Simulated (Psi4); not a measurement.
Here is a job for Psi4.
```
memory 2 GB

molecule mol {
0 2
  C     1.411992    0.003199   -0.335534
  S    -0.012534   -0.279915    0.552163
  C    -1.256345    0.399249   -0.588615
  H     2.315920   -0.359744    0.109189
  H     1.446097    0.845052   -0.998910
  H    -1.063845    1.457160   -0.740541
  H    -1.203270   -0.136655   -1.531408
  H    -2.228242    0.258143   -0.128046
}

set basis def2-sv(p)
set reference uks

energy('x3lyp')
print_variables()
```

Predict the nuclear repulsion energy from X3LYP/def2-SV(P) (Psi4 1.11).

104.3401 Eh

Give the number of basis functions at the level X3LYP/def2-SV(P).

56

What total energy does X3LYP/def2-SV(P) give?

-477.079011 Ha

Give the dipole moment at the level X3LYP/def2-SV(P).

1.31 D

These values belong to the state on which the SCF converged, which isn't shown to be the lowest.

Roughly what does it cost on one core?

roughly 18 core-seconds.
